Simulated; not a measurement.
Ce3+, 55 electrons, occupied as [Kr] 4d10 4f1.25 5s2 5p5.75 (fractional occupations, a model configuration). Method: Dirac Kohn-Sham, exchange-only B88, spin-unpolarised, spherical densities, finite nucleus; open shells fill j = l - 1/2 first; Fermi nuclear charge, rms radius 4.8771 fm; computed with a radial shooting solver on a logarithmic mesh with Libxc functionals.

Radial electron density D(r) = 4 pi r^2 rho(r):

```
   r/bohr * D(r) (the largest magnitude, 99.9, reaches the edge; | marks zero)
 0.001736 |   *
 0.001989 |    *
 0.002297 |     *
 0.002632 |      *
 0.003039 |        *
 0.003482 |          *
 0.004021 |             *
 0.004607 |               *
 0.005278 |                  *
 0.006096 |                      *
 0.006984 |                         *
 0.008066 |                             *
 0.009241 |                                *
  0.01059 |                                    *
  0.01223 |                                       *
  0.01401 |                                         *
  0.01618 |                                          *
  0.01853 |                                          *
  0.02123 |                                         *
  0.02452 |                                       *
   0.0281 |                                     *
  0.03245 |                                     *
  0.03717 |                                     *
  0.04293 |                                       *
  0.04919 |                                           *
  0.05635 |                                                *
  0.06508 |                                                    *
  0.07456 |                                                      *
  0.08611 |                                                     *
  0.09865 |                                                 *
    0.113 |                                            *
   0.1305 |                                        *
   0.1495 |                                        *
   0.1727 |                                           *
   0.1979 |                                              *
   0.2285 |                                              *
   0.2618 |                                         *
   0.2999 |                                *
   0.3464 |                      *
   0.3969 |                 *
   0.4583 |                *
   0.5251 |                  *
   0.6016 |                   *
   0.6948 |                 *
    0.796 |             *
   0.9193 |         *
    1.053 |      *
    1.207 |    *
    1.394 |    *
    1.597 |   *
    1.844 |  *
    2.112 | *
     2.44 |*
    2.795 *
    3.202 *
    3.698 *
    4.237 *
    4.893 *
    5.606 *
```

D(r) has 4 maxima, at r = 0.0172, 0.0758, 0.214, 0.592 bohr, and minima at 0.0332, 0.141, 0.433 bohr, inside which lie 2.01, 11.23, 28.97 electrons.

Cost: the run behind this took 0.17 s on one thread (processor not recorded).
